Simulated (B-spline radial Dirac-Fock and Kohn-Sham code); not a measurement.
Elastic scattering of 119 keV positrons by the Fm atom

Level of theory: relativistic (Dirac) partial waves in the static field of the Dirac-Fock atom, without polarisation or absorption potentials; a B-spline atomic structure program.

Input of the calculation (task.json; shells as n, l, electrons):

```json
{"items": [{
  "Z": 100,
  "q": 0,
  "cfg": [[1, 0, 2], [2, 0, 2], [2, 1, 6], [3, 0, 2], [3, 1, 6], [3, 2, 10], [4, 0, 2], [4, 1, 6], [4, 2, 10], [4, 3, 14], [5, 0, 2], [5, 1, 6], [5, 2, 10], [5, 3, 12], [6, 0, 2], [6, 1, 6], [7, 0, 2]],
  "A": 257,
  "rrms": 5.8852,
  "do": "elastic",
  "energies": [[119000.0, 1]],
  "theta": [0, 10, 20, 30, 40, 50, 60, 70, 80, 90, 100, 110, 120, 130, 140, 150, 160, 170, 180]
}]}
```

Run with: `python xray2_run.py task.json out`

| θ (°) | dσ/dΩ (a₀²/sr) | Sherman function |
| --- | --- | --- |
| 0 | 1160 | 0.000 |
| 10 | 0.274 | 0.001 |
| 20 | 0.0243 | 0.003 |
| 30 | 0.00553 | 0.006 |
| 40 | 0.00191 | 0.009 |
| 50 | 0.000836 | 0.012 |
| 60 | 0.000428 | 0.015 |
| 70 | 0.000246 | 0.017 |
| 80 | 0.000155 | 0.020 |
| 90 | 0.000105 | 0.021 |
| 100 | 7.54e-05 | 0.022 |
| 110 | 5.71e-05 | 0.022 |
| 120 | 4.53e-05 | 0.020 |
| 130 | 3.75e-05 | 0.019 |
| 140 | 3.22e-05 | 0.016 |
| 150 | 2.87e-05 | 0.012 |
| 160 | 2.64e-05 | 0.009 |
| 170 | 2.52e-05 | 0.004 |
| 180 | 2.48e-05 | 0.000 |

Task: What integrated cross sections go with this distribution?

Result: The total elastic cross section is 0.946 a₀², the first transport cross section 0.00376 a₀² and the second, weighted with (3/2) sin²θ, 0.00936 a₀². The mean deflection is ⟨1 − cos θ⟩ = 0.00398, and 0.034 % of the collisions scatter beyond 90°.
